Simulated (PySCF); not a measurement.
Compound: C7H15P.
Numbering: `[CH3:1][CH2:2][CH2:3][P:4]1[CH2:5][CH:6]([CH3:7])[CH2:8]1` (hydrogens: H9, H10, H11 on C1; H12, H13 on C2; H14, H15 on C3; H16, H17 on C5; H18 on C6; H19, H20, H21 on C7; H22, H23 on C8)

Structure used (PBE0-D3(BJ)/def2-SVP), in Å, numbered top down from 1:
```
atom  x, y, z in Å
C1     3.7012    0.6534    0.4407
C2     2.4973   -0.1697    0.8732
C3     1.5123   -0.4322   -0.2601
P4     0.0994   -1.5212    0.2746
C5    -1.1267   -1.1524   -1.1067
C6    -1.6107    0.1287   -0.3966
C7    -3.0889    0.4542   -0.4909
C8    -1.0587   -0.2233    0.9996
H9     4.2645    0.1448   -0.3580
H10    3.3938    1.6375    0.0516
H11    4.3935    0.8281    1.2785
H12    2.8336   -1.1340    1.2920
H13    1.9759    0.3476    1.6981
H14    1.1486    0.5205   -0.6825
H15    2.0200   -0.9684   -1.0816
H16   -1.9031   -1.9351   -1.1212
H17   -0.7283   -1.0425   -2.1269
H18   -1.0372    0.9831   -0.7929
H19   -3.3378    1.3538    0.0946
H20   -3.6995   -0.3779   -0.1036
H21   -3.3929    0.6362   -1.5342
H22   -1.8144   -0.7245    1.6271
H23   -0.6134    0.5942    1.5874
```

All values: PBE0/pcSseg-1 (PySCF, non-relativistic), on one gas-phase PBE0-D3(BJ)/def2-SVP geometry that isn't relaxed in the solvent. The solvent is an IEF-PCM continuum (cavity from Bondi-type radii × 1.2). Only the electrostatic response of the medium enters.

Gas phase at PBE0/pcSseg-1: HOMO -6.27 eV, LUMO 0.86 eV, dipole 1.44 D.

Question: What does the continuum do to the energy, the frontier levels and the dipole at PBE0/pcSseg-1 in chloroform and methanol?

Answer: 
```
   solvent      ε  E(solvent) − E(gas) (kcal/mol)  polarisation term (kcal/mol)  distortion of the solute (kcal/mol)  HOMO (eV)  LUMO (eV)  dipole (D)
chloroform  4.711                           -1.82                         -2.05                                 0.23      -6.32       0.86        1.88
  methanol  32.61                           -2.58                         -3.07                                 0.49      -6.37       0.83        2.10
```

Polarisation term: ½ Σ q·V over the induced surface charges. Distortion: the rise of the solute's own energy as its density leaves the gas-phase optimum. From chloroform to methanol the lowering changes by a factor 1.41, Onsager's factor (ε − 1)/(2ε + 1) by 1.34 and ε itself by 6.9.

Question: Which radius a makes the point-dipole formula ΔE = −[(ε − 1)/(2ε + 1)]·μ²/a³ give the value in methanol, with the gas-phase dipole?

Answer: μ = 0.567 au and |ΔE| = 0.00411 Eh give a = 1.77 Å; the farthest nucleus lies 4.48 Å from the centroid of the nuclei, so such a sphere wouldn't even hold the nuclei. The formula assumes a rigid point dipole at the centre of a sphere.

Question: Give the dipole vector in the frame of the coordinates (D, pointing from negative to positive charge), gas and methanol.

Answer: Gas (-0.14, 1.33, -0.54), solvent (-0.28, 1.92, -0.80). Its length changes by +46 % and its direction by 2°.

Question: Which Hirshfeld charges (PBE0/pcSseg-1) respond most in chloroform (means over atoms taken as equivalent)?

Answer: 
```json
{"atoms": "P4", "environment": "phosphine phosphorus", "gas (e)": "+0.133", "solvent (e)": "+0.109", "change": "-0.024"}
{"atoms": "H14/H15", "environment": "methylene hydrogen", "gas (e)": "+0.034", "solvent (e)": "+0.037", "change": "+0.003"}
{"atoms": "H18", "environment": "methine hydrogen", "gas (e)": "+0.034", "solvent (e)": "+0.037", "change": "+0.003"}
{"atoms": "H17/H23", "environment": "methylene hydrogen", "gas (e)": "+0.036", "solvent (e)": "+0.038", "change": "+0.002"}
{"atoms": "H16/H22", "environment": "methylene hydrogen", "gas (e)": "+0.035", "solvent (e)": "+0.036", "change": "+0.001"}
{"atoms": "C5/C8", "environment": "sp3 carbon bound to phosphorus", "gas (e)": "-0.118", "solvent (e)": "-0.117", "change": "+0.001"}
```

Question: Which Mayer bond orders change most in chloroform?

Answer: 
```tsv
bond	length (Å)	gas	solvent	change
P4–C5	1.883	0.966	0.976	+0.010
C8–P4	1.885	0.968	0.977	+0.009
C3–P4	1.862	0.946	0.952	+0.006
C6–C7	1.517	1.046	1.049	+0.003
C3–H15	1.105	0.941	0.939	-0.002
C5–H16	1.103	0.945	0.943	-0.002
C5–H17	1.101	0.949	0.947	-0.002
C6–H18	1.103	0.932	0.930	-0.002
```

Hardware: one thread of an Arm Neoverse V1, no GPU, on a shared host. Cost: 39 s of wall time, 1.3 GiB resident at most. This is the whole shielding run at PBE0/pcSseg-1 in methanol, SCF included.
